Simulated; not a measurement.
Results of a calculation; reference values are marked as such.
Gd2+, configuration [Kr] 4d10 4f8 5s1 5p6 6s1 (not the ground configuration).

Level of theory: scalar-relativistic Kohn-Sham, PBEsol, spin-polarised, spherical densities, finite nucleus; open shells are filled with parallel spins first (spin-orbit coupling, left out, can overturn this in heavy ions); Fermi nuclear charge, rms radius 5.1569 fm (a radial shooting solver on a logarithmic mesh with Libxc functionals).

Energy parts (eV):
| part | energy |
|---|---|
| total | -306522.33 |
| kinetic | 329060.51 |
| electron-nucleus | -746985.28 |
| Hartree | 118062.04 |
| exchange-correlation | -6659.60 |

Orbitals (lengths in bohr, moments of r in powers of bohr; r(90%) holds 90 % of the orbital's charge):
[
 {"orbital": "1s up", "occ.": "1", "eigenvalue (eV)": "-50087.97", "r(90%)": "0.0396", "<1/r>": "71.62", "<r^2>": "0.0006553", "<r>": "0.02191"},
 {"orbital": "1s down", "occ.": "1", "eigenvalue (eV)": "-50087.85", "r(90%)": "0.0396", "<1/r>": "71.62", "<r^2>": "0.0006553", "<r>": "0.02191"},
 {"orbital": "2s up", "occ.": "1", "eigenvalue (eV)": "-8281.300", "r(90%)": "0.144", "<1/r>": "16.61", "<r^2>": "0.01028", "<r>": "0.09331"},
 {"orbital": "2s down", "occ.": "1", "eigenvalue (eV)": "-8281.167", "r(90%)": "0.144", "<1/r>": "16.61", "<r^2>": "0.01028", "<r>": "0.09331"},
 {"orbital": "2p up", "occ.": "3", "eigenvalue (eV)": "-7372.803", "r(90%)": "0.134", "<1/r>": "15.52", "<r^2>": "0.008284", "<r>": "0.08238"},
 {"orbital": "2p down", "occ.": "3", "eigenvalue (eV)": "-7372.687", "r(90%)": "0.134", "<1/r>": "15.52", "<r^2>": "0.008283", "<r>": "0.08238"},
 {"orbital": "3s up", "occ.": "1", "eigenvalue (eV)": "-1845.300", "r(90%)": "0.359", "<1/r>": "6.094", "<r^2>": "0.06834", "<r>": "0.2446"},
 {"orbital": "3s down", "occ.": "1", "eigenvalue (eV)": "-1843.032", "r(90%)": "0.358", "<1/r>": "6.100", "<r^2>": "0.06824", "<r>": "0.2444"},
 {"orbital": "3p up", "occ.": "3", "eigenvalue (eV)": "-1563.766", "r(90%)": "0.364", "<1/r>": "5.730", "<r^2>": "0.06851", "<r>": "0.2431"},
 {"orbital": "3p down", "occ.": "3", "eigenvalue (eV)": "-1561.509", "r(90%)": "0.363", "<1/r>": "5.736", "<r^2>": "0.06838", "<r>": "0.2429"},
 {"orbital": "3d up", "occ.": "5", "eigenvalue (eV)": "-1191.499", "r(90%)": "0.345", "<1/r>": "5.438", "<r^2>": "0.05755", "<r>": "0.2213"},
 {"orbital": "3d down", "occ.": "5", "eigenvalue (eV)": "-1189.742", "r(90%)": "0.344", "<1/r>": "5.444", "<r^2>": "0.05741", "<r>": "0.2210"},
 {"orbital": "4s up", "occ.": "1", "eigenvalue (eV)": "-383.3741", "r(90%)": "0.796", "<1/r>": "2.566", "<r^2>": "0.3465", "<r>": "0.5540"},
 {"orbital": "4s down", "occ.": "1", "eigenvalue (eV)": "-378.2016", "r(90%)": "0.796", "<1/r>": "2.566", "<r^2>": "0.3462", "<r>": "0.5538"},
 {"orbital": "4p up", "occ.": "3", "eigenvalue (eV)": "-290.7406", "r(90%)": "0.854", "<1/r>": "2.357", "<r^2>": "0.3918", "<r>": "0.5869"},
 {"orbital": "4p down", "occ.": "3", "eigenvalue (eV)": "-285.5737", "r(90%)": "0.853", "<1/r>": "2.357", "<r^2>": "0.3915", "<r>": "0.5866"},
 {"orbital": "4d up", "occ.": "5", "eigenvalue (eV)": "-162.5944", "r(90%)": "0.961", "<1/r>": "2.073", "<r^2>": "0.4744", "<r>": "0.6393"},
 {"orbital": "4d down", "occ.": "5", "eigenvalue (eV)": "-157.3911", "r(90%)": "0.961", "<1/r>": "2.073", "<r^2>": "0.4745", "<r>": "0.6392"},
 {"orbital": "5s up", "occ.": "1", "eigenvalue (eV)": "-66.9633", "r(90%)": "1.91", "<1/r>": "0.9988", "<r^2>": "1.979", "<r>": "1.327"},
 {"orbital": "5s down", "occ.": "0", "eigenvalue (eV)": "-63.1270", "r(90%)": "1.94", "<1/r>": "0.9809", "<r^2>": "2.041", "<r>": "1.348"},
 {"orbital": "5p up", "occ.": "3", "eigenvalue (eV)": "-44.2498", "r(90%)": "2.24", "<1/r>": "0.8492", "<r^2>": "2.680", "<r>": "1.539"},
 {"orbital": "5p down", "occ.": "3", "eigenvalue (eV)": "-41.1520", "r(90%)": "2.29", "<1/r>": "0.8279", "<r^2>": "2.794", "<r>": "1.571"},
 {"orbital": "4f up", "occ.": "7", "eigenvalue (eV)": "-24.4729", "r(90%)": "1.51", "<1/r>": "1.498", "<r^2>": "1.010", "<r>": "0.8790"},
 {"orbital": "4f down", "occ.": "1", "eigenvalue (eV)": "-19.5586", "r(90%)": "1.60", "<1/r>": "1.467", "<r^2>": "1.121", "<r>": "0.9152"},
 {"orbital": "6s up", "occ.": "1", "eigenvalue (eV)": "-16.7594", "r(90%)": "4.67", "<1/r>": "0.3870", "<r^2>": "11.99", "<r>": "3.279"},
 {"orbital": "6s down", "occ.": "0", "eigenvalue (eV)": "-15.1665", "r(90%)": "4.72", "<1/r>": "0.3837", "<r^2>": "12.27", "<r>": "3.317"}
]

The highest occupied level is 6s up at -16.759 eV. The configuration is held as typed, so some empty levels lie below it. The electron density at the nucleus is 6.57e+05 e/bohr^3 (large components only). The spin density at the nucleus is 344.9 e/bohr^3 (1s 1.1, 2s -0.6, 3s -13.3, 4s 1.5, 5s 308.9, 6s 47.2).

Cost: the run behind this took 0.37 s (wall time) on one thread (processor not recorded).
